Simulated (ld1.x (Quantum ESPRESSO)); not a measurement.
## Pseudopotential generation for H (Z = 1): TM, LDA (PZ), scalar-relativistic.

* Element: hydrogen (H)
* Generator: ld1.x (Quantum ESPRESSO) 7.5
* Type: norm-conserving Troullier–Martins (Kleinman–Bylander form)
* Functional: LDA (PZ)
* Relativity: scalar-relativistic
* Frozen core: none
* Valence charge: 1
* Reference configuration: 1s1
* Partial waves: 1s (bound): rc 1.05 bohr; 2p channel at 0.45 Ry: rc 0.90 bohr
* Local potential: all-electron potential smoothed inside 0.75 bohr (lloc = -2)
* Core correction: none

Task: Estimate the cutoffs (Ry, on a coarse ladder) from which the occupation-weighted sum of valence levels, in a spherical-Bessel basis at the reference potential, stays within 10 and 1 mRy of its value at 400 Ry.

Result: 25 Ry and 45 Ry.

Task: Does the potential have ghost states?

Result: No extra level below or beside the all-electron valence levels (s, p, d, f tested).

Timing: the run behind this needed 1.2 s (wall time) on one thread (processor not recorded).
